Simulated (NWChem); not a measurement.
```
                  SMILES  formula       geometry optimised at
-  ---------------------  -------  --------------------------
A     C([C@@H](Cl)F)=C=C  C4H4ClF  B3LYP/6-31G* (spherical d)
B       Br[Si](Br)(Br)Br    SiBr4  B3LYP/6-31G* (spherical d)
C  [OH][Ti]([F])([F])[F]   TiHOF3               PBE0/def2-SVP
D  [NH2][Al]([NH2])[CH3]  CH7AlN2               PBE0/def2-SVP
```

Task: Rank by dipole moment, lowest first, as NWChem gives it at BP86/6-31G*. Flexible species stand in one conformer each, which need not be the lowest.

Result: B (0.00 D), D (0.75 D), C (2.41 D), A (2.70 D)
